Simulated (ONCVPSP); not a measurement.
Lr (Z = 103) ONCV: all-electron and pseudo phase curves

Lr (Z = 103), optimised norm-conserving Vanderbilt (ONCV), made with ONCVPSP 4.0.1 (PBE, fully relativistic). Core [Xe] 4f14 5d10, reference 5f14 6s2 6p6 7s2 7p1. Waves: 6s+7s: rc 2.00 bohr, ncon 4, nbas 7, qcut 5.3 1/bohr, 2 projectors; 6p+7p: rc 2.10 bohr, ncon 4, nbas 8, qcut 7.2 1/bohr, 2 projectors; d scattering state at 0.02 Ha: rc 2.10 bohr, ncon 4, nbas 7, qcut 4.1 1/bohr, 3 projectors, debl 2.3 Ha; 5f: rc 1.15 bohr, ncon 3, nbas 7, qcut 17.5 1/bohr, 1 projector. Local part: polynomial inside 0.95 bohr (lpopt 3, dvloc0 4 Ha). Core correction: Teter function, fcfact 5.25, rcfact 1.75.

Open shells are filled in proportion to 2j + 1.

In the d channel the program set the typed energies aside and used 0.050, 2.350, 4.650 Ha (j = l + 1/2; the other j can differ).

The phase is arctan(r·R′/R) of the radial function R(r), unwrapped; energies in Ha, scanned from -4 to 5 Ha. A pole is an energy at which the radial function vanishes at the test radius. The pseudo phase is shifted by a multiple of π to meet the all-electron one at the reference energy, and phase errors are pseudo minus all-electron; the curves can meet again beyond the range given. Levels narrower than the energy grid can be missing from the lists of poles. Where the grid stepped over a known ghost or core level, its pole and its step of π were put in at the level’s energy.

| channel | radius (bohr) | reference energy (Ha) | poles, all-electron | poles, pseudo | unbroken range about the reference energy with phases within 0.05 rad | phase error 1 Ha above the reference energy (rad) |
| --- | --- | --- | --- | --- | --- | --- |
| s | 2.03 | -0.24 | -2.48, 4.15 | -3.10, -2.48, 4.09 | above -3.1 | +0.000 |
| p3/2 | 2.13 | -0.06 | -0.45 | -0.45, 1.22 | below 1.2 | -0.003 |
| p1/2 | 2.13 | -0.10 | -1.46, 4.36 | -1.46, 3.45, 4.85 | below 3.4 | -0.004 |
| d5/2 | 2.13 | 0.05 | 1.43 | 1.43 | the whole range | -0.000 |
| d3/2 | 2.13 | 0.05 | 1.23 | 1.23 | the whole range | -0.000 |
| f7/2 | 1.17 | -0.47 | 1.70 | 1.72 | the whole range | +0.001 |
| f5/2 | 1.17 | -0.57 | 1.47 | 1.49 | the whole range | +0.001 |

Note: ghosts flagged at negative energy: s at -84.5 eV; GHOST(+) flagged for p3/2 at 32.7 eV, p1/2 at 99.3 eV, d5/2 at 248.4 eV, d3/2 at 284.0 eV. A true bound ghost makes a file unfit for plane-wave use.

Phases in the f5/2 channel:

| E (Ha) | all-electron | pseudo |
| --- | --- | --- |
| -3.98 | 1.008 | 1.010 |
| -3.50 | 0.911 | 0.913 |
| -3.02 | 0.761 | 0.763 |
| -2.54 | 0.513 | 0.516 |
| -2.06 | 0.102 | 0.105 |
| -1.58 | -0.433 | -0.431 |
| -1.10 | -0.871 | -0.871 |
| -0.62 | -1.141 | -1.141 |
| -0.14 | -1.306 | -1.306 |
| 0.34 | -1.414 | -1.414 |
| 0.82 | -1.492 | -1.491 |
| 1.30 | -1.552 | -1.550 |
| 1.78 | -1.602 | -1.599 |
| 2.26 | -1.645 | -1.641 |
| 2.74 | -1.686 | -1.680 |
| 3.22 | -1.726 | -1.718 |
| 3.70 | -1.767 | -1.756 |
| 4.18 | -1.811 | -1.797 |
| 4.66 | -1.861 | -1.842 |

Time and hardware: the ONCVPSP run behind this needed 9.6 s of wall time on one thread (processor not recorded).
